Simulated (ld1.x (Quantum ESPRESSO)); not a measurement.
**Logarithmic derivatives: Se, TM semilocal**

ld1.x (Quantum ESPRESSO) 7.5 input, shortened:

```
&input
   title='Se', zed=34., rel=1, dft='BLYP', iswitch=3,
   config='[Ar] 3d10 4s2 4p3.5'
 /
 &inputp
   pseudotype=1, tm=.true., lloc=0,
   nlcc=.true., new_core_ps=.true., rcore=0.25
 /
3
4P  2  1   3.50   0.00  1.90  1.90  0.0
3D  3  2  10.00   0.00  0.50  0.50  0.0
4S  1  0   2.00   0.00  1.30  1.30  0.0
 &test
   configts(1)='3d10 4s2 4p3.5'
 /
```

The phase is arctan(r·u′/u) with u = r·R(r), unwrapped; energies in Ry, scanned from -6 to 5 Ry. A pole is an energy at which the radial function vanishes at the test radius. The pseudo phase is shifted by a multiple of π to meet the all-electron one at the reference energy, and phase errors are pseudo minus all-electron; the curves can meet again beyond the range given. Levels narrower than the energy grid can be missing from the lists of poles.

```tsv
channel	radius (bohr)	reference energy (Ry)	poles, all-electron	poles, pseudo	unbroken range about the reference energy with phases within 0.05 rad	phase error 1 Ry above the reference energy (rad)
s	2.05	-1.60	0.29	0.25	below 3.2	-0.002
p	2.05	-0.78	1.87	1.78	below 4.4	-0.003
d	2.05	-4.26	-4.23, 4.57	-4.23, 4.58	the whole range	+0.000
```

A Bessel basis up to 400 Ry misses an occupied level by 0.21 Ry, so cutoffs and ghosts were not judged.

Phases in the p channel:

```
E (Ry)  all-electron  pseudo
 -6.00         1.339   1.338
 -5.48         1.324   1.323
 -4.96         1.305   1.304
 -4.44         1.281   1.280
 -3.92         1.250   1.249
 -3.40         1.208   1.207
 -2.88         1.146   1.144
 -2.36         1.046   1.044
 -1.84         0.858   0.856
 -1.32         0.434   0.432
 -0.80        -0.402  -0.402
 -0.28        -1.024  -1.025
  0.24        -1.292  -1.295
  0.76        -1.426  -1.431
  1.28        -1.508  -1.514
  1.80        -1.565  -1.572
  2.32        -1.609  -1.620
  2.84        -1.648  -1.663
  3.36        -1.685  -1.706
  3.88        -1.723  -1.753
  4.40        -1.765  -1.813
  4.92        -1.818  -1.898
```

The run behind this took 1 s of wall time on one thread (processor not recorded).
